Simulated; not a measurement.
All-electron atom: Og I in [Rn] 5f14 6d10 7s2 7p6 (a chosen configuration; the ground configuration is not known). All-electron calculation, Dirac Kohn-Sham, PBE, spin-unpolarised, spherical densities, finite nucleus; Fermi nuclear charge, rms radius 6.14 fm (estimated from 0.836 A^(1/3) + 0.57 fm). Program: a radial shooting solver on a logarithmic mesh with Libxc functionals.

Normalised radial functions P(r) = r R(r) (large component), r in bohr:

r,5f7/2,7p3/2
0.0005872,0.0000,0.0005
0.0008086,0.0000,0.0009
0.001114,0.0000,0.0016
0.001521,0.0000,0.0028
0.002095,0.0000,0.0048
0.002885,0.0000,0.0082
0.003973,0.0000,0.0136
0.005471,0.0001,0.0220
0.007535,0.0003,0.0344
0.01029,0.0008,0.0503
0.01418,0.0025,0.0685
0.01952,0.0075,0.0823
0.02688,0.0217,0.0787
0.03702,0.0579,0.0424
0.05099,0.1414,-0.0292
0.06965,0.2995,-0.0991
0.09592,0.5485,-0.0954
0.1321,0.7950,0.0252
0.1819,0.7942,0.1469
0.2505,0.2857,0.0652
0.345,-0.6297,-0.1622
0.4751,-1.3447,-0.1582
0.6491,-1.3447,0.1490
0.8939,-0.8192,0.3160
1.231,-0.3095,0.0270
1.695,-0.0688,-0.4343
2.334,-0.0081,-0.6599
3.215,-0.0004,-0.5701
4.392,0.0000,-0.3395
6.048,0.0000,-0.1373
8.329,0.0000,-0.0349

5f7/2: eigenvalue -147.32 eV, 1 radial node at r = 0.279 bohr, <r> = 0.620 bohr, 90 % of the charge inside 0.922 bohr. 7p3/2: eigenvalue -5.494 eV, 5 radial nodes at r = 0.0453, 0.125, 0.275, 0.567, 1.25 bohr, <r> = 2.98 bohr, 90 % of the charge inside 4.44 bohr.

Time and hardware: the run behind this needed 4.6 s (wall time) on one thread (processor not recorded).
